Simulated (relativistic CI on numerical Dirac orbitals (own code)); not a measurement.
Computed by Dirac-Coulomb-Breit CI, separate exchange-only KLI orbitals for each configuration, a model potential for QED, unscaled Slater integrals (own radial code, finite nucleus).

CI space (outside the closed core [Rn] 5f14): 6d10.7s, 6d9.7s2, 6d10.7p, 6d10.7d, 6d9.7s.6f, 6d9.7s.7p, 6d10.7f, 6d10.6f, 6d10.8s, 6d9.7s.6g, 6d10.8p, 6d9.7s.8s, 6d9.7s.7d, 6d10.9s, 6d10.8d, 6d10.5g, 6d9.7s.8p, 6d10.9p, 6d10.6g. Double excitations out of closed p, d and f shells are left out; levels of such configurations are missing from the list, as are those of other unlisted configurations, and high levels can miss mixing partners.

At this charge configurations can still be misplaced by up to about 7 % of their energy. Levels and lines within the n = 5 or 6 shells can be off by up to 10 % or somewhat more, and those that change n by about 2 %, since core polarisation is missing.

Outline of the computed level scheme of Ts VII. Lowest level of each configuration: 6d10.7s 2S_1/2 at 0.0000 eV; 6d9.7s2 2D_5/2 at 9.0789 eV; 6d10.7p 2P°_1/2 at 13.6004 eV; 6d9.7s.7p 4P°_5/2 at 20.0186 eV; 6d10.6f 2F°_5/2 at 41.1684 eV; 6d10.7d 2D_3/2 at 43.5664 eV; 6d10.8s 2S_1/2 at 43.9727 eV; 6d9.7s.6f 4P°_1/2 at 47.2477 eV; 6d10.8p 2P°_1/2 at 48.9395 eV.

Some strong electric-dipole decays among the lowest 45 levels: 6d9.7s.7p 2D°_3/2 → 6d9.7s2 2D_3/2 (4.0e+10 s⁻¹); 6d9.7s.7p 2D°_5/2 → 6d9.7s2 2D_5/2 (3.6e+10 s⁻¹); 6d9.7s.7p 2P°_1/2 → 6d9.7s2 2D_3/2 (3.6e+10 s⁻¹); 6d9.7s.7p 2P°_3/2 → 6d9.7s2 2D_5/2 (3.5e+10 s⁻¹); 6d9.7s.7p 2F°_5/2 → 6d9.7s2 2D_3/2 (3.4e+10 s⁻¹); 6d9.7s.7p 2F°_7/2 → 6d9.7s2 2D_5/2 (3.2e+10 s⁻¹); 6d10.7d 2D_3/2 → 6d10.7p 2P°_1/2 (2.4e+10 s⁻¹); 6d9.7s.7p 2P°_1/2 → 6d10.7s 2S_1/2 (1.8e+10 s⁻¹).

LS names give the leading component of a level, which can be under half, so a name can repeat, a term be missing and a line seem to break the LS rules.

Cost: the calculation behind this needed 5.7 s (wall time) on one thread of Intel Xeon Platinum 8488C (Sapphire Rapids). The host was shared, so the time is rough.
